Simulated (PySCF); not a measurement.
**Why did this PySCF run fail?**

```python
from pyscf import gto, dft

mol = gto.M(
    atom='Na 0 0 0; At 0 0 2.511',
    basis='def2-svpd',
    ecp={'At': 'def2-svpd'},
    charge=0,
    spin=0,
    verbose=4,
)
mf = dft.UKS(mol, xc='mn15')
mf = mf.sfx2c1e()
mf.kernel()
mf.dip_moment()
print('orbital energies (hartree):', [e[max(0, n-3):n+3].round(4) for e, n in zip(mf.mo_energy, mol.nelec)])
```

```bash
$ OMP_NUM_THREADS=1 python input.py
```

The log, shortened:

```
[earlier lines left out]

******** <class 'pyscf.x2c.sfx2c1e.sfX2C1eUKS'> ********
method = sfX2C1eUKS
initial guess = minao
damping factor = 0
level_shift factor = 0
DIIS = <class 'pyscf.scf.diis.CDIIS'>
SCF conv_tol = 1e-09
SCF max_cycles = 50
number electrons alpha = 18  beta = 18
XC functionals = mn15

grids dens level: 3

******** <class 'pyscf.x2c.sfx2c1e.SpinFreeX2CHelper'> ********
approx = 1e
xuncontract = 1
Traceback (most recent call last):
  File "input.py", line 13, in <module>
    mf.kernel()
  File "<string>", line 2, in kernel
  File "pyscf/scf/hf.py", line 2099, in scf
    kernel(self, self.conv_tol, self.conv_tol_grad,
  File "pyscf/scf/hf.py", line 131, in kernel
    h1e = mf.get_hcore(mol)
          ^^^^^^^^^^^^^^^^^
  File "pyscf/x2c/sfx2c1e.py", line 93, in get_hcore
    hcore = self.with_x2c.get_hcore(mol)
            ^^^^^^^^^^^^^^^^^^^^^^^^^^^^
  File "pyscf/x2c/sfx2c1e.py", line 172, in get_hcore
    raise NotImplementedError
NotImplementedError
```

Q: Which setting is at fault, why, and what does a mended input give?

A: The spin-free X2C (on): spin-free X2C needs an all-electron basis and cannot be joined with a core potential. With this edit
```diff
- mf = mf.sfx2c1e()
```
the run finishes: E(SCF) = -424.135160 Eh, 10 cycles, μz(SCF) = -8.14 D.

The bond length is a typed value, not an optimised one. No search for the lowest solution was made.
